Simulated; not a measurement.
Calculated with an electronic-structure code (gas phase, PBE0-D4/def2-TZVP geometries, no zero-point term in ΔE). CCSD(T)/CBS is the MP2 limit (def2-TZVPP, def2-QZVPP) plus CCSD(T) − MP2 in def2-TZVPP, frozen cores. DFT in def2-TZVPP. Elements past krypton have def2 core potentials. For In, Nb outer-core shells are correlated without core-valence functions, which leaves a few kJ/mol of doubt a bond. One conformer a species, not always the lowest.

Consider the redistribution: `[CH3][In]([F])[Cl]` + `[NH2][Nb](=[O])([OH])[OH]` → `[CH3][In]([NH2])[Cl]` + `[O]=[Nb]([OH])([OH])[F]`.

Is it downhill or uphill in electronic energy at CCSD(T)/CBS, and by how much? (Best estimate.)

Computed: Downhill: ΔE = -53.9 kJ/mol.

What do these levels give: ωB97X-V, PBE0, RPA@PBE/def2-TZVPP, CCSD/def2-SVP, SCS-MP2/def2-TZVPP, CCSD/def2-TZVPP? (Estimate.)

Computed: ωB97X-V -58.9, PBE0 -57.2, RPA@PBE/def2-TZVPP -58.3, CCSD/def2-SVP -53.4, SCS-MP2/def2-TZVPP -58.6, CCSD/def2-TZVPP -58.6 kJ/mol.

Largest T1 diagnostic among the species: 0.022, so the coupled-cluster value is less sure than usual.

In def2-TZVPP, CCSD(T) changes the Hartree–Fock value by −5.1 kJ/mol (the triples alone add −0.2 kJ/mol) and MP2 changes it by −6.2 kJ/mol. Leaving LDA and LC-ωPBE aside and taking each functional with its dispersion term where it has one, the values, not all of them listed here, spread over 7.8 kJ/mol, from PBE-QIDH to BLYP-D4. LDA lies −5.3 kJ/mol from PBE without D4.

Wall times of runs on species here (7 to 9 atoms): BLYP-D4/def2-TZVPP single point (4 runs), 1.2 to 6 s each; PBE0-D4/def2-TZVP relaxation (4 runs), 21 s to 3.2 min each. They ran on 2 to 4 threads (processor not recorded). The program was a development build.
